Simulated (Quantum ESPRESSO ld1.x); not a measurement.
The numbers below are computed, except where a source is named.
One sound ld1.x (Quantum ESPRESSO 7.5) input for the fermium ion Fm+ gives E = -34716.608 hartree in 27 iterations:

```
 &input
    zed=100.0,
    iswitch=1,
    rel=1,
    dft='PW',
    config='[Rn] 5f12 7s1',
    prefix='ld1',
    max_out_wfc=37,
    file_charge='ld1.rho',
 /
```

Changed or added lines, one case at a time, and what came of them:

- dft='R2SCAN': refused. The program stops in set_dft_from_name with "libxc needed for this functional": this build has no Libxc.
- config='[Rn] 5f12 7s1 7s1': refused. The program stops in el_config with "wavefunction 7S found too many times": a shell may stand twice only as spin up and down (lsd = 1) or as its two j (rel = 2, l > 0), within their capacities.
- lsd=2: refused. The program stops in ld1_readin with "lsd not correct": lsd takes 0 or 1.
- rel=4: refused. The program stops in ld1_readin with "wrong rel": rel takes 0, 1 or 2.
- config='[Rn] 5f12 7s1 3f1': refused. The program stops in el_config with "main/angular quantum number mismatch": l must be smaller than n.
- lsd=1 dft='BLYP': silently wrong. The run ends normally, but in this build (ld1.x 7.5) Etot and Exc of a spin-polarised run lack the gradient corrections of exchange and correlation and come out near their LSDA values (nitrogen, PBE: -54.132 hartree against -54.536 from two other codes). The eigenvalues and orbitals are those of the GGA; the energies must not be used.
- dx=0.003: refused. The program stops in do_mesh with "ndmx is too small": the mesh holds 3500 points at most, so dx, xmin and rmax must fit that.
